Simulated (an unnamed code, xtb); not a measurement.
**Ranking isomers of C4H10Si**

3 gas-phase structures of C4H10Si, from a drawn sample of its isomers (lower ones may exist). Each was relaxed with GFN2-xTB:

A. `CC1([SiH3])CC1`, a singlet
B. `C[C@@H]1C[C@@H]1[SiH3]`, a singlet
C. `C[C@@H]1C[C@H]1[SiH3]`, a singlet

Task: Estimate their order in r2SCAN-D4/def2-SVP energy at these geometries, lowest first.

Result: Calculated order at r2SCAN-D4/def2-SVP: C (0.0), B (1.0), A (1.2) kcal/mol. Less than 1 kcal/mol parts C and B; B and A, so the order within those pairs means little.

Energies above the lowest of each column, in kcal/mol; the last columns are at PBE0-D3(BJ)/def2-SVP geometries:

```
structure  GFN2-xTB  HF/STO-3G  r2SCAN-D4/def2-SVP  PBE0-D3(BJ)/def2-SVP  CCSD(T)/def2-SVP + ΔMP2/def2-TZVPP
        C       0.0        0.0                 0.0                   0.0                                 0.0
        B       0.3        1.2                 1.0                   0.8                                 1.0
        A       0.4        1.9                 1.2                   1.1                                 0.8
```

Every level run on C puts it lowest or level with the lowest. CCSD(T)/def2-SVP + ΔMP2/def2-TZVPP orders those it was run on as C (0.0), A (0.8), B (1.0) kcal/mol. Less than 1 kcal/mol parts C and A; A and B, so the order within those pairs means little. ΔMP2 is the change of the MP2 energy from the smaller to the larger basis.

Programs: unnamed code, xtb 6.7.1.

Wall times with 15 atoms in the input: unnamed code (15 runs), 0.14 to 17 s each. They ran on 2 threads of Intel Xeon 6975P-C (Granite Rapids). The hosts were shared, and the unnamed code was a development build.
